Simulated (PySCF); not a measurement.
Job file and geometry (Å, from GFN2-xTB) of an NMR shielding run on `C=CC[C@H](Cl)[Ge]([F])([F])[F]`, C4H6ClF3Ge, GIAO PBE0/pcSseg-1 NMR shielding, non-relativistic, gas phase in PySCF 2.14.0, density-fitted response routines; density fitting, a coarse starting grid and PySCF grid level 2 are the driver's defaults:

```
$ OMP_NUM_THREADS=1 python probes_run.py task.json out

{"job": {"kind": "nmr", "xc": "PBE0", "basis": "pcSseg-1"}, "charge": 0, "multiplicity": 1}
C     -1.607561    -0.220497    -1.049271
C     -1.236643     0.927398    -0.511394
C     -0.355585     1.117110     0.687605
C      0.334843    -0.142516     1.158649
Cl     1.366528     0.178484     2.554700
Ge     1.529998    -0.954916    -0.304980
F      1.136091    -2.569619    -0.826580
F      3.180345    -1.147420     0.168374
F      1.726549    -0.076517    -1.792229
H     -1.323912    -1.185150    -0.656116
H     -2.240865    -0.243091    -1.918785
H     -1.581420     1.857714    -0.942968
H      0.396838     1.875542     0.450674
H     -0.955709     1.510001     1.515696
H     -0.373910    -0.918536     1.444713
```

Q: Write the output of this run.

A: 
```
coarse grid: 65184 points
cycle   1  E = -2991.4597175599  dE =  2.257e-01  |g| = 1.353e+00  |ddm| = 3.762e+00
cycle   2  E = -2991.0381509953  dE =  4.216e-01  |g| = 2.148e+00  |ddm| = 2.149e+00
cycle   3  E = -2991.6854748895  dE = -6.473e-01  |g| = 2.184e-01  |ddm| = 1.445e+00
cycle   4  E = -2991.6925245387  dE = -7.050e-03  |g| = 8.821e-02  |ddm| = 2.133e-01
cycle   5  E = -2991.6937737805  dE = -1.249e-03  |g| = 2.136e-02  |ddm| = 8.126e-02
cycle   6  E = -2991.6938783843  dE = -1.046e-04  |g| = 4.066e-03  |ddm| = 2.341e-02
cycle   7  E = -2991.6938817617  dE = -3.377e-06  |g| = 1.421e-03  |ddm| = 4.237e-03
final grid: 136664 points
cycle   8  E = -2991.6939131886  dE =  6.033e-07  |g| = 2.242e-03  |ddm| = 3.467e-03
cycle   9  E = -2991.6939107715  dE =  2.417e-06  |g| = 3.800e-03  |ddm| = 4.650e-03
cycle  10  E = -2991.6939144460  dE = -3.674e-06  |g| = 1.844e-04  |ddm| = 2.929e-03
cycle  11  E = -2991.6939144529  dE = -6.898e-09  |g| = 2.910e-05  |ddm| = 2.225e-04
cycle  12  E = -2991.6939144531  dE = -1.642e-10  |g| = 9.745e-06  |ddm| = 3.131e-05
converged SCF energy = -2991.6939144531

GIAO shielding tensors (ppm)
atom      isotropic    diamagn.    paramagn.     s11        s22        s33       span
  0 C       65.295     257.455    -192.160    -46.783     69.860    172.807    219.591
  1 C       41.633     256.532    -214.899    -76.558     41.602    159.856    236.415
  2 C      144.859     248.390    -103.531    127.237    137.655    169.685     42.447
  3 C      123.619     250.573    -126.954     96.984    126.388    147.486     50.502
  4 Cl     813.254    1145.606    -332.352    660.697    741.478   1037.587    376.890
  5 Ge    1409.446    2754.356   -1344.910   1349.271   1376.506   1502.562    153.291
  6 F      303.000     476.871    -173.870    233.184    270.702    405.116    171.932
  7 F      322.333     475.374    -153.041    241.429    328.929    396.641    155.211
  8 F      311.565     478.072    -166.507    247.956    288.519    398.218    150.262
  9 H       26.414      33.365      -6.951     21.678     26.168     31.396      9.718
 10 H       26.054      29.241      -3.187     23.621     25.363     29.180      5.560
 11 H       25.237      30.154      -4.918     22.883     25.678     27.149      4.267
 12 H       28.774      30.568      -1.794     25.439     27.911     32.971      7.532
 13 H       28.699      29.028      -0.329     23.868     27.815     34.415     10.547
 14 H       27.190      30.836      -3.647     22.860     27.411     31.298      8.438
```

Relativistic effects, spin–orbit coupling among them, are left out; they matter for Ge and for the light atoms bonded to it.

Size and cost of the density-fitted run: 214 basis functions, 81 s wall time on 1 thread of an Arm Neoverse N1, shared host; peak memory 1.1 GiB.
